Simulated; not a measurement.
Ideal-gas functions of CH$_{5}$GeNO (`[NH2][GeH]1[CH2][O]1`) at 400 K and 1 bar, from a frequency run at PBE0-D4/def2-TZVP.

Molar mass 119.67 g/mol, point group C1 (symmetry number 1), electronic degeneracy 1, moments of inertia 43.632, 129.159, 136.97 u Å². Harmonic wavenumbers (cm⁻¹, unscaled): 189, 198, 211, 474, 517, 605, 650, 693, 746, 789, 918, 1010, 1121, 1140, 1475, 1576, 2216, 3065, 3141, 3568, 3667.

Use S(trans) = R[1.5 ln M + 2.5 ln T − 1.1517]; rotational temperatures θ = 24.2544 K / I; S(rot) = R[ln(√π/σ · √(T³/θAθBθC)) + 1.5]; for each mode x = 1.438777 ν̃/T, S = R[x/(eˣ − 1) − ln(1 − e⁻ˣ)] and H = RT x/(eˣ − 1); 1 cm⁻¹ = 0.0119627 kJ/mol; R = 8.31446 J/(mol·K).

Problem. By hand: the entropy, in J/(mol·K).

Solution. Translation 174.6. Rotation: θ = 0.5559, 0.1878, 0.1771 K, giving 108.5. Vibration, mode by mode: 11.68, 11.31, 10.80, 4.82, 4.26, 3.32, 2.92, 2.59, 2.22, 1.97, 1.36, 1.04, 0.75, 0.71, 0.26, 0.19, 0.03, 0.00, 0.00, 0.00, 0.00, in all 60.2. Electronic 0.0. Sum 343.3 J/(mol·K).

Problem. By hand: H − E and G − E in kJ/mol, counted from the electronic energy.

Solution. Zero-point energy ½ × 27969 × 0.0119627 = 167.3; thermal vibration 14.4; translation, rotation and pV give 4 RT = 13.3. H − E = 195.0 kJ/mol, and G − E = 195.0 − 400 × 343.3/1000 = 57.7 kJ/mol.

Vibration gives 18 % of the entropy. The sum counts one conformer and one mirror image; others add a mixing term.

Wall times of runs on this molecule (9 atoms): PBE0-D4/def2-TZVP relaxation, 30 s; PBE0-D4/def2-TZVP vibrational analysis, 95 s. They ran on 4 threads of Arm Neoverse V1. The hosts were shared with other jobs. The program was a development build.
